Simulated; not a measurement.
## Molecular dynamics of Rh24CO2

input.yaml

```yaml
crystal:
  lattice:
    - [5.374012, 0.0, 0.0]
    - [4.030509, 6.981046, 0.0]
    - [0.0, 0.0, 21.581793]
  atoms:
    - { symbol: Rh, position: [0.0, 0.0, 0.0463354] }
    - { symbol: Rh, position: [0.5, 0.0, 0.0463354] }
    - { symbol: Rh, position: [0.0, 0.3333333, 0.0463354] }
    - { symbol: Rh, position: [0.5, 0.3333333, 0.0463354] }
    - { symbol: Rh, position: [0.0, 0.6666667, 0.0463354] }
    - { symbol: Rh, position: [0.5, 0.6666667, 0.0463354] }
    - { symbol: Rh, position: [0.1666667, 0.1111111, 0.1479919] }
    - { symbol: Rh, position: [0.6666667, 0.1111111, 0.1479919] }
    - { symbol: Rh, position: [0.1666667, 0.4444444, 0.1479919] }
    - { symbol: Rh, position: [0.6666667, 0.4444444, 0.1479919] }
    - { symbol: Rh, position: [0.1666667, 0.7777778, 0.1479919] }
    - { symbol: Rh, position: [0.6666667, 0.7777778, 0.1479919] }
    - { symbol: Rh, position: [-0.1666667, 0.2222222, 0.2496485] }
    - { symbol: Rh, position: [0.3333333, 0.2222222, 0.2496485] }
    - { symbol: Rh, position: [-0.1666667, 0.5555556, 0.2496485] }
    - { symbol: Rh, position: [0.3333333, 0.5555556, 0.2496485] }
    - { symbol: Rh, position: [-0.1666667, 0.8888889, 0.2496485] }
    - { symbol: Rh, position: [0.3333333, 0.8888889, 0.2496485] }
    - { symbol: Rh, position: [0.0, 0.0, 0.3513051] }
    - { symbol: Rh, position: [0.5, 0.0, 0.3513051] }
    - { symbol: Rh, position: [0.0, 0.3333333, 0.3513051] }
    - { symbol: Rh, position: [0.5, 0.3333333, 0.3513051] }
    - { symbol: Rh, position: [0.0, 0.6666667, 0.3513051] }
    - { symbol: Rh, position: [0.5, 0.6666667, 0.3513051] }
    - { symbol: C, position: [0.0041635, 0.0090244, 0.5907919] }
    - { symbol: O, position: [-0.1821429, 0.1685763, 0.5954254] }
    - { symbol: O, position: [0.1904698, -0.1505275, 0.5954254] }
basis:
  ecutwfc: 420.0
kpoints:
  mp_grid: { grid: [2, 2, 1] }
hamiltonian:
  xc: pbesol
scf:
  occupations: { method: fermi_dirac, width: 0.15 }
  lower_state_search: "off"
md:
  timestep: 1.5
  n_steps: 260
  ensemble: nve
  initial_velocities: zero
  seed: 805701
  initial_site_velocities:
    - { site: 24, velocity: [0.008513, 0.0, -0.010145] }
    - { site: 25, velocity: [0.008513, 0.0, -0.010145] }
    - { site: 26, velocity: [0.008513, 0.0, -0.010145] }
  constraints: [{ sites: [0, 1, 2, 3, 4, 5] }]
```

Launched with:

```bash
$ dft run input.yaml --threads 4 --pin off --max-ram 10240MiB --backend cpu --events-out ev --progress --plain --runs-dir out
```

It starts from an unrelaxed structure (largest force component 1.39 eV/Å).

Output, in part (step lines):

```
md step     0: t =     0.00 fs  T =   147.4 K  F+E_penalty+E_count = -153488.25507091 eV  E_kin = 0.400000 eV  conserved = -153487.85507047 eV  (12 SCF iters)
md step     1: t =     1.50 fs  T =   148.4 K  F+E_penalty+E_count = -153488.25800014 eV  E_kin = 0.402890 eV  conserved = -153487.85511000 eV  (7 SCF iters)
md step     2: t =     3.00 fs  T =   151.3 K  F+E_penalty+E_count = -153488.26592415 eV  E_kin = 0.410711 eV  conserved = -153487.85521288 eV  (7 SCF iters)
md step     3: t =     4.50 fs  T =   155.4 K  F+E_penalty+E_count = -153488.27725152 eV  E_kin = 0.421910 eV  conserved = -153487.85534138 eV  (7 SCF iters)
md step     4: t =     6.00 fs  T =   160.1 K  F+E_penalty+E_count = -153488.28997780 eV  E_kin = 0.434524 eV  conserved = -153487.85545425 eV  (7 SCF iters)
md step     5: t =     7.50 fs  T =   164.6 K  F+E_penalty+E_count = -153488.30231694 eV  E_kin = 0.446791 eV  conserved = -153487.85552642 eV  (4 SCF iters)
md step     6: t =     9.00 fs  T =   168.5 K  F+E_penalty+E_count = -153488.31307922 eV  E_kin = 0.457518 eV  conserved = -153487.85556142 eV  (3 SCF iters)
md step     7: t =    10.50 fs  T =   171.7 K  F+E_penalty+E_count = -153488.32163143 eV  E_kin = 0.466047 eV  conserved = -153487.85558423 eV  (4 SCF iters)
[... lines left out ...]
md step   260: t =   390.00 fs  T =    97.3 K  F+E_penalty+E_count = -153488.11971336 eV  E_kin = 0.264114 eV  conserved = -153487.85559903 eV  (8 SCF iters)
```

The steps, from the saved trajectory:

| time (fs) | T (K) | potential energy less start (eV) | conserved less start (meV/atom) |
| --- | --- | --- | --- |
| 0 | 147 | 0.000 | 0.00 |
| 12 | 174 | -0.072 | -0.02 |
| 24 | 157 | -0.027 | 0.00 |
| 36 | 186 | -0.106 | -0.02 |
| 48 | 177 | -0.081 | 0.00 |
| 60 | 197 | -0.136 | -0.01 |
| 72 | 194 | -0.126 | 0.00 |
| 84 | 203 | -0.151 | 0.00 |
| 96 | 208 | -0.165 | 0.00 |
| 108 | 211 | -0.172 | 0.00 |
| 120 | 223 | -0.205 | -0.01 |
| 132 | 218 | -0.192 | 0.00 |
| 144 | 227 | -0.215 | -0.01 |
| 156 | 213 | -0.180 | -0.02 |
| 168 | 213 | -0.180 | -0.03 |
| 180 | 201 | -0.147 | -0.04 |
| 192 | 198 | -0.138 | -0.04 |
| 204 | 196 | -0.132 | -0.05 |
| 216 | 185 | -0.103 | -0.04 |
| 228 | 183 | -0.098 | -0.04 |
| 240 | 159 | -0.032 | -0.04 |
| 252 | 146 | 0.003 | -0.03 |
| 264 | 130 | 0.047 | -0.02 |
| 276 | 108 | 0.107 | -0.01 |
| 288 | 102 | 0.124 | 0.00 |
| 300 | 96 | 0.141 | 0.00 |
| 312 | 97 | 0.138 | 0.00 |
| 324 | 108 | 0.106 | -0.02 |
| 336 | 112 | 0.096 | -0.03 |
| 348 | 100 | 0.128 | -0.03 |
| 360 | 103 | 0.119 | -0.02 |
| 372 | 87 | 0.165 | 0.00 |
| 384 | 86 | 0.167 | -0.01 |

All steps were run. The conserved energy stayed within 0.049 meV per atom of its start (net change -0.02 meV per atom), so the integration is sound. A run of 0.39 ps of so small a system gives no equilibrium averages. Limits of this set-up: coarse k mesh, slab without dipole correction, no dispersion correction for a molecule that may bind weakly.

Mean squared displacements from the first frame to the last: Rh 0.00 Å², C 19.78 Å², O 18.81 Å².

Last frame:

```xyz
27
Lattice="5.3740 0.0000 0.0000 4.0305 6.9810 0.0000 0.0000 0.0000 21.5818" Properties=species:S:1:pos:R:3
Rh 0.000 0.000 1.000
Rh 2.687 0.000 1.000
Rh 1.343 2.327 1.000
Rh 4.030 2.327 1.000
Rh 2.687 4.654 1.000
Rh 5.374 4.654 1.000
Rh 1.343 0.751 3.170
Rh 4.030 0.752 3.163
Rh 2.684 3.074 3.172
Rh 5.376 3.074 3.170
Rh 4.032 5.394 3.147
Rh 6.718 5.397 3.160
Rh 0.007 1.500 5.334
Rh 2.691 1.494 5.332
Rh 1.349 3.822 5.344
Rh 4.026 3.829 5.330
Rh 2.691 6.155 5.313
Rh 5.370 6.148 5.303
Rh 0.026 -0.057 7.467
Rh 2.703 -0.048 7.529
Rh 1.354 2.286 7.541
Rh 4.051 2.298 7.492
Rh 2.700 4.612 7.513
Rh 5.379 4.607 7.490
C 3.165 0.278 9.574
O 2.488 1.258 9.889
O 3.947 -0.589 9.951
```

Run time: 37 min on 4 threads of Intel(R) Xeon(R) Platinum 8259CL CPU @ 2.50GHz (Skylake/Cascade Lake) (shared host), peak memory 3.9 GiB.
